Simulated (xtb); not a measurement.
C$_{6}$H$_{5}$CuO, charge +1, doublet, at a GFN2-xTB geometry of the parent state (such geometries of metal compounds can be far from the true shape) (a state made from the parent by changing its charge; the spin is typed, not shown lowest). The run spreads the hole evenly over two degenerate orbitals, with 1.5 electrons in each, so the five ring carbons stay equivalent.

Here is a job for xtb.
```
$ xtb mol.xyz --gfn 1 --chrg 1 --uhf 1 --json

# file mol.xyz
13

Cu     0.18570993     0.08131519     0.31045826
C     -1.69158748    -0.52365510    -0.52738324
C     -0.70150524    -1.47033567    -0.87167620
C      0.28648960    -0.81046375    -1.63550854
C     -0.09297826     0.54404009    -1.76328993
C     -1.31549713     0.72129759    -1.07843083
H     -2.61114127    -0.73229888    -0.00827553
H     -0.73605161    -2.52519129    -0.66032254
H      1.13508477    -1.27547793    -2.10692370
H      0.41642099     1.28977982    -2.34892538
H     -1.89887404     1.62548294    -1.05188948
O      1.63071372     0.71402643     2.72612537
C      1.05895574     0.46367574     1.77029609
```

### Question
Give the total energy at the level GFN1-xTB in xtb 6.7.1.

### Answer
-23.986370 Ha

### Question
What are the computed Mulliken charges in atom order (GFN1-xTB)?

### Answer
Cu1 0.43, C2 -0.02, C3 -0.02, C4 -0.02, C5 -0.02, C6 -0.02, H7 0.10, H8 0.10, H9 0.10, H10 0.10, H11 0.10, O12 -0.20, C13 0.38
